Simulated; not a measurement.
C3HCl, SMILES `C#C[C]Cl` (charge 0, multiplicity 3).

Cartesian coordinates (Å):
```xyz
5

C     -1.3149    -0.2409    -0.7326
C     -0.0850    -0.1112    -0.6240
C      1.2142    -0.1229    -0.4786
Cl     2.5556     0.8160    -0.5265
H     -2.3700    -0.3409    -0.8273
```
Charge 0, spin multiplicity 3.

Q: Give the natural occupations of the active orbitals, the CASSCF energy and the corrected energy for frozen-core fic-MRCISD+Q@CASSCF(6e,6o)/cc-pVTZ // PBE0-D3(BJ)/def2-TZVP.

A: 
```yaml
natural_occupations: 1.93, 1.92, 1.00, 1.00, 0.07, 0.07
CASSCF energy: -573.6456 Ha
corrected_energy: -574.2199 Ha
weight_of_the_reference: 0.868
```
